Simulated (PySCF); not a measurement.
## Excitation energy of At by level of theory

At [Xe] 4f14 5d10 6s2 6p5 (2P) → At [Xe] 4f14 5d10 6s2 6p4 7s1 (4P), as a difference of total energies. Computed with PySCF 2.14 in aug-cc-pVTZ-PP with one added diffuse shell each of d, f type with ECP60MDF (6s5p5d3f, 67 functions), with a scalar-relativistic core potential. Correlated levels: valence: 5s2 5p6 5d10 frozen. The calculations carry no spin-orbit coupling.

```json
{"method": "UHF", "excitation energy (cm⁻¹)": "46214"}
{"method": "MP2 (valence)", "excitation energy (cm⁻¹)": "48905"}
{"method": "SCS-MP2 (valence)", "excitation energy (cm⁻¹)": "49912"}
{"method": "CCSD (valence)", "excitation energy (cm⁻¹)": "49042"}
{"method": "CCSD(T) (valence)", "excitation energy (cm⁻¹)": "49071"}
```

Spin-orbit coupling is strong in these open shells (close to jj coupling). The scalar numbers leave it out and a first-order estimate fails, so it can dominate the gap to the real levels.

The promoted electron is Rydberg-like, and one or two diffuse shells describe it only roughly, which tends to raise the upper state.
